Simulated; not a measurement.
The same ligand exchange along the group B, Al, Ga, In.

Isolated molecules relaxed with PBE0-D4/def2-TZVP; ΔE leaves out vibrations. CBS: MP2 limit from def2 TZ/QZ plus the TZ coupled-cluster correction, frozen cores. This one scheme is used for every species. def2 core potentials past Kr. For Ga, In outer-core shells are correlated without core-valence functions, which leaves a few kJ/mol of doubt a bond. Scalar relativity is left out up to krypton. One conformer a species, not always the lowest.

```
                                                     reaction  CCSD(T)/def2-SVP (kJ/mol)  CCSD(T)/CBS(def2) (kJ/mol)
                          `COB(C)N` + HCl → `CB(N)Cl` + CH₃OH                         29                          22
`C[O][Al]([CH3])[NH2]` + HCl → `[CH3][Al]([NH2])[Cl]` + CH₃OH                        -36                         -41
`C[O][Ga]([CH3])[NH2]` + HCl → `[CH3][Ga]([NH2])[Cl]` + CH₃OH                        -67                         -71
`C[O][In]([CH3])[NH2]` + HCl → `[CH3][In]([NH2])[Cl]` + CH₃OH                        -99                         -99
```

Largest T1 diagnostic: 0.015, for `C[O][In]([CH3])[NH2]`.

Wall-clock times of runs on species here: PBE0-D4/def2-TZVP vibrational analysis (10 runs), 1.5 s to 3.2 min each. They ran on 2 to 4 threads of various AMD EPYC, Arm Neoverse and Intel Xeon processors (where recorded), plus one NVIDIA H100 GPU for 2 of the runs. Some shared hosts and GPUs; development build.
